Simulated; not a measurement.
Results of a calculation; reference values are marked as such.
Cr3+, 21 electrons, occupied as [Ar] 3d3.

Code: a radial shooting solver on a logarithmic mesh with Libxc functionals. Model: Dirac Kohn-Sham, PBE, spin-unpolarised, spherical densities, point nucleus; open shells fill j = l - 1/2 first.

Energy parts (hartree):
total: -1048.57698
kinetic: 1061.00634
electron-nucleus: -2474.07937
Hartree: 412.06626
exchange-correlation: -47.57022

Orbitals (lengths in bohr, moments of r in powers of bohr; <r^-3> diverges for s and p1/2; r(90%) holds 90 % of the orbital's charge):
orbital  occ.  eigenvalue (hartree)     <r^2>  r(90%)       <r^4>  <r^-3>
1s1/2       2             -217.5331  0.005432   0.113  0.00007592       -
2s1/2       2             -25.99580    0.1015   0.455     0.01805       -
2p1/2       2             -22.29341   0.08200   0.424     0.01379       -
2p3/2       4             -21.97579   0.08369   0.428     0.01432   354.3
3s1/2       2              -4.14021    0.9076    1.33       1.318       -
3p1/2       2              -3.10211     1.021    1.43       1.782       -
3p3/2       4              -3.06280     1.038    1.44       1.842   44.14
3d3/2       3              -1.43899     1.529    1.85       5.086   3.986
3d5/2       0              -1.43494     1.537    1.85       5.136   3.933

The highest occupied level is 3d3/2 at -39.157 eV. The density falls to 0.001 e/bohr^3 at r = 2.79 bohr.

Time and hardware: the calculation behind this needed 0.12 s of wall time on one thread (processor not recorded).
